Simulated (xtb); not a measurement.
The xtb input:
```
$ xtb mol.xyz --gfn 1 --uhf 1 --json

# file mol.xyz
6

C     -0.15895887    -1.79696753     0.01837023
C     -0.04522191    -0.51121592     0.00522611
C      0.07111146     0.80388707    -0.00821806
H     -1.12145639    -2.29501249     0.00644536
H      0.70119490    -2.45587860     0.04212256
N      0.17409677     1.96809562    -0.02011966
```

**Question.** What does this run give for the Mulliken partial charges in atom order, dipole moment, total energy?

**Answer.** 
```yaml
partial_charges_in_atom_order: C1 -0.04, C2 -0.01, C3 0.20, H4 0.07, H5 0.07, N6 -0.29
dipole_moment: 4.31 D
total_energy: -10.4597 Eh
```
